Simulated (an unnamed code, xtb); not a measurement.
## Ranking isomers of C5H9FS

10 gas-phase structures of C5H9FS, from a drawn sample of its isomers (lower ones may exist). Each was relaxed with GFN2-xTB; where two conformers were screened, the lower at r2SCAN-D4/def2-SVP is listed:

A. `C[C@H](CF)CC=S`, a singlet
B. `FC[C@@H]1CCCS1`, a singlet
C. `CSC(F)=C(C)C`, a singlet
D. `CCS/C(C)=C\F`, a singlet
E. `CS[C@H](F)C1CC1`, a singlet
F. `CC[C@@H]1SC[C@H]1F`, a singlet
G. `C[C@@H]1[C@H](C)S[C@H]1F`, a singlet
H. `CC[C@@H](F)[C@@H]1CS1`, a singlet
I. `CS/C=C\[C@H](C)F`, a singlet
J. `CC(=S)C(C)(C)F`, a singlet

Task: Which do you expect lowest at r2SCAN-D4/def2-SVP, and how would the others follow?

Result: Calculated order at r2SCAN-D4/def2-SVP: B (0.000), J (0.189), H (0.519), G (0.526), F (0.579), C (0.680), D (0.784), I (0.794), A (0.811), E (1.083) eV. Less than 1 kcal/mol parts H and G; D and I; I and A, so the order within those pairs means little.

Energies above the lowest of each column, in eV; the last columns are at PBE0-D3(BJ)/def2-SVP geometries and were run for some of them only (a dash: not run or not comparable):

```
structure  GFN2-xTB  HF/STO-3G  r2SCAN-D4/def2-SVP  PBE0-D3(BJ)/def2-SVP  CCSD(T)/def2-SVP + ΔMP2/def2-TZVPP
        B     0.000      0.000               0.000                 0.000                               0.000
        J     0.589      1.825               0.189                 0.374                               0.307
        H     0.650      1.402               0.519                 0.563                                   –
        G     0.437      0.583               0.526                 0.526                               0.543
        F     0.459      0.650               0.579                 0.540                                   –
        C     0.956      1.357               0.680                 0.743                                   –
        D     1.123      1.672               0.784                     –                                   –
        I     1.117      1.771               0.794                     –                                   –
        A     1.040      2.138               0.811                     –                                   –
        E     1.121      1.758               1.083                     –                                   –
```

Every level run on B puts it lowest or level with the lowest. Flexible structures stand in one conformer each, not always the lowest. Frequencies (GFN2-xTB) were run for B, G, J alone. The ΔMP2 step shifts differences by up to 0.186 eV, which makes them less sure. ΔMP2 is the change of the MP2 energy from the smaller to the larger basis.

Over these structures GFN2-xTB departs from r2SCAN-D4/def2-SVP by 0.161 eV on average once a common shift is removed. The r2SCAN-D4/def2-SVP energy: about 2 s on a shared host (unnamed code).

Hardware for the timed runs behind this: 4 threads of Arm Neoverse V1. The machines were shared, and the unnamed code was a development build.
